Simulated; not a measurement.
Correlation energies from several functionals, in hartree. Species: Tc [Kr] 4d5 5s2; Pb81+ 1s1; Rf4+ [Rn] 5f14; Yb [Xe] 4f14 6s2. Calculated with a radial shooting solver on a logarithmic mesh with Libxc functionals: non-relativistic Kohn-Sham, LDA (Slater exchange, Perdew-Wang correlation), spin-polarised, spherical densities, point nucleus. Every spin shell is full or empty, so the densities are truly spherical. Functionals are evaluated on that one density, not self-consistently.

functional       Tc       Pb81+     Rf4+       Yb
PW92        -3.9376   -0.080559  -11.043  -7.1099
VWN5        -3.9556   -0.080475  -11.086  -7.1395
PBEsol      -2.4441  -0.0085768  -7.3979  -4.6350
PW91        -2.3246   -0.012804  -7.1169  -4.4341
AM05        -3.6543   -0.070163  -10.470  -6.6765
OP (B88)    -2.0041           0  -5.5866  -3.6477
revTPSS     -2.1781           0  -6.6918  -4.1668
SCAN        -2.1618           0  -6.7100  -4.1985
r2SCAN      -2.1790           0  -6.7091  -4.2172
Tao-Mo      -2.0628           0  -6.5366  -4.0275

Timing: 4 timed runs behind this needed 0.04 to 0.31 s of wall time each, on one thread (processor not recorded).
